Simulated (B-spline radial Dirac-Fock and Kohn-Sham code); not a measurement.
# No⁶⁺: non-radiative channels of the N2 vacancy

System: No⁶⁺, configuration 1s2 2s2 2p6 3s2 3p6 3d10 4s2 4p6 4d10 4f14 5s2 5p6 5d10 5f10 6s2 6p6.

The computed values come from a radial finite-basis atomic code: one-electron (LDA, Dirac) transition rates at Dirac-Fock energies. Kinetic energies are configuration averages from the vacuum level; the two-hole energies are estimated from single-hole states.

```
transition  kinetic energy (eV)  width (meV)  share (%)
   N2-N5N6                24.67         1190       11.9
   N2-N5N7                47.74          314        3.2
   N2-N4O1                117.8          741        7.4
   N2-N3O4                128.3          200        2.0
   N2-N3O5                145.8          276        2.8
   N2-N4O2                207.5          624        6.3
   N2-N5O2                281.0          508        5.1
   N2-N3O7                299.5          126        1.3
   N2-N4O3                319.7          626        6.3
   N2-N4O4                454.0          321        3.2
   N2-N4O5                470.5          427        4.3
   N2-N6N7                472.0          202        2.0
   N2-N4P1                568.5          159        1.6
   N2-N4P2                601.4          114        1.1
   N2-N6O1                621.1          124        1.2
   N2-N4O6                621.5          123        1.2
   N2-N4O7                624.5          230        2.3
   N2-N4P3                625.6          114        1.1
   N2-N6O2                710.6          437        4.4
   N2-N7O2                730.5          658        6.6
   N2-N6O4                957.0          145        1.5
   N2-N6O5                973.9          153        1.5
   N2-N7O4                976.8          327        3.3
   N2-O2O5               1217.2          120        1.2
```

Coster-Kronig rates are the weakest part of this model and often come out 1.5 to 2.5 times too large. The listed channels hold 83 % of the non-radiative rate. Summed by principal shells, of 9.97 eV in all: NNO 67.1 %, NNN 17.7 %, NNP 8.2 %, NOO 5.9 %, NOP 1.1 %.
